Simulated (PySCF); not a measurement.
A side-by-side comparison of computed properties.

First species: C7H9N.
Geometry (GFN2-xTB, Å), atoms numbered from 1 in this order:
```
atom  x, y, z in Å
N1     2.6425   -0.2531    0.4922
C2     1.7616    0.8101    0.0180
C3     0.3162    0.3842   -0.0727
C4    -0.1731   -0.2110   -1.2291
C5    -1.4777   -0.6679   -1.2891
C6    -2.3095   -0.5392   -0.1898
C7    -1.8296    0.0462    0.9694
C8    -0.5247    0.5023    1.0274
H9     2.5854   -1.0521   -0.1317
H10    2.3425   -0.5646    1.4109
H11    2.1267    1.1222   -0.9642
H12    1.8651    1.6514    0.7086
H13    0.4725   -0.3114   -2.0909
H14   -1.8464   -1.1242   -2.1962
H15   -3.3298   -0.8906   -0.2374
H16   -2.4741    0.1486    1.8305
H17   -0.1547    0.9612    1.9342
```

Second species: C₈H₁₂F₂.
Cartesian coordinates in Å at the GFN2-xTB level; atoms count from 1:
```
atom  x, y, z in Å
C1    -2.682   -0.777   -0.642
C2    -2.136    0.264    0.329
C3    -0.793   -0.153    0.884
C4     0.139    0.872    1.482
C5     0.459    0.228    0.181
C6     0.873    0.676   -1.170
F7     0.091    0.378   -2.246
C8     1.621   -0.437   -0.455
C9     3.039   -0.243    0.014
F10    1.416   -1.713   -0.922
H11   -3.646   -0.461   -1.034
H12   -1.999   -0.911   -1.476
H13   -2.809   -1.735   -0.142
H14   -2.835    0.396    1.159
H15   -2.034    1.224   -0.183
H16   -0.798   -1.135    1.344
H17   -0.168    1.908    1.465
H18    0.729    0.604    2.346
H19    1.361    1.633   -1.324
H20    3.729   -0.381   -0.817
H21    3.271   -0.975    0.784
H22    3.161    0.756    0.422
```

Levels: PBE0/pcSseg-1 for dipole moment, HOMO energy, LUMO energy and HOMO–LUMO gap; GFN2-xTB for rotational constant A and rotational constant C. Geometries: GFN2-xTB. Each species is one conformer at its optimised geometry, gas phase, non-relativistic unless stated; the electronic structure was computed with PySCF and density fitting.

The conformers computed, where there is a choice (atom-mapped SMILES and torsion angles):
- `[NH2:1][CH2:2][c:3]1[cH:4][cH:5][cH:6][cH:7][cH:8]1`: N1–C2–C3–C4 -88°, H–N1–C2–C3 59°, H–N1–C2–C3 -59°
- `[CH3:1][CH2:2][C@@H:3]1[CH2:4][C@:5]12[C@H:6]([F:7])[C@:8]2([CH3:9])[F:10]`: C1–C2–C3–C4 160°

```tsv
property	column X	column Y
dipole moment	1.23 D	2.88 D
HOMO energy	-6.63 eV	-7.52 eV
LUMO energy	-0.25 eV	1.10 eV
HOMO–LUMO gap	6.38 eV	8.62 eV
rotational constant A	4.618 GHz	1.898 GHz
rotational constant C	1.238 GHz	0.856 GHz
```

Problem. Which column belongs to which species?

Solution. Column X is the first species and column Y the second. The first has 17 atoms and 58 electrons, the second 22 and 78.

Problem. How does each property change from the first species to the second?

Solution. dipole moment +1.65 D; HOMO energy -0.89 eV; LUMO energy +1.35 eV; HOMO–LUMO gap +2.24 eV; rotational constant A -2.720 GHz; rotational constant C -0.382 GHz.

On the first: The dipole matches unit charges of opposite sign 0.26 Å apart (1 e·Å = 4.8032 D). A dipole of 1.23 D is allowed in Cs, and pure rotational transitions are dipole-allowed.

On the second: In atomic units the dipole is 1.13 e·bohr (1 au = 2.5417 D).

Run times: of two timed runs behind this (PBE0/pcSseg-1 NMR shielding; inputs of 17 to 22 atoms), the shorter took 24 s of wall time and the longer 35 s, on one thread of AMD EPYC 9R45 (where recorded). Some hosts were shared, so the times are rough.
